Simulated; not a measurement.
Reactions of `O[Si](O)([SiH3])Cl`.

Program: an electronic-structure code. Geometries: PBE0-D4/def2-TZVP. ΔE: electronic, gas phase. CCSD(T)/CBS adds triple-zeta CCSD(T) − MP2 to the extrapolated MP2 energy (def2 sets, frozen cores). This one scheme is used for every species. DFT in def2-TZVPP. B3LYP here is the variant with VWN-RPA as its local correlation; programs differ in this. One conformer a species, not always the lowest.

| reaction | r2SCAN-D4 (kJ/mol) | B3LYP-D4 (kJ/mol) |
| --- | --- | --- |
| `O[Si](O)([SiH3])Cl` + CH₄ → `C[Si](O)(O)Cl` + SiH₄ | -11 | -10 |
| `O[Si](O)([SiH3])Cl` + H–F → `O[Si](O)(F)[SiH3]` + HCl | -47 | -48 |
| `O[Si](O)([SiH3])Cl` → `O[SiH](O)[SiH2]Cl` | 29 | 26 |
| `O[Si](O)([SiH3])Cl` + H₂O → `O[Si](O)(O)Cl` + SiH₄ | -122 | -119 |
| `O[Si](O)([SiH3])Cl` + H–F → `O[Si](O)(F)Cl` + SiH₄ | -159 | -155 |

Question: Give the CCSD(T)/CBS values in the same order. (Estimate.)

Answer: The calculation gave: -14, -44, 25, -119, -155 kJ/mol.

Largest T1 diagnostic: 0.013, for `O[Si](O)(F)[SiH3]`.

Wall-clock times of runs on species here: PBE0-D4/def2-TZVP relaxation (11 runs), 0.65 to 44 s each. They ran on 2 to 4 threads of various AMD EPYC, Arm Neoverse and Intel Xeon processors (where recorded), plus one NVIDIA H100 GPU for one of the runs. Some shared hosts and GPUs; development build.
